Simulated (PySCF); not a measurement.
Ga(F)(Cl)2(SH2) (Cl2FGaH2S), SMILES S.[Ga]([F])([Cl])[Cl] (of its parts, which are bonded in the computed structure), neutral, multiplicity 1.

Geometry: B3LYP-D3(BJ)/def2-SVP. The geometry has at least one imaginary mode, so it is a saddle point at that level. The structure was generated by enumeration; whether it is a known compound was not checked.

Two levels are set side by side: PBE/def2-TZVP (PySCF) and ωB97X/def2-TZVP (PySCF). Same geometry, gas phase. Differences are taken from unrounded values.

```
quantity                      ωB97X    PBE  PBE minus ωB97X
---------------------------  ------  -----  ---------------
orbital gap (eV)              12.43   5.46            -6.97
highest occupied level (eV)  -11.46  -7.54             3.93
lowest empty level (eV)        0.97  -2.08            -3.05
dipole moment (D)              4.57   4.46            -0.11
mean polarisability (bohr³)    68.4   72.9              4.5
```

PBE's occupied levels lie high since its potential decays too fast outside the molecule; exact exchange lowers them and widens the gap. Loosely held outer electrons make PBE densities more polarisable. Differences between two approximate levels are no errors against the true value.

Rough cost on one machine, each run with all the roots and properties that it gave: ωB97X against PBE within a factor of 2.
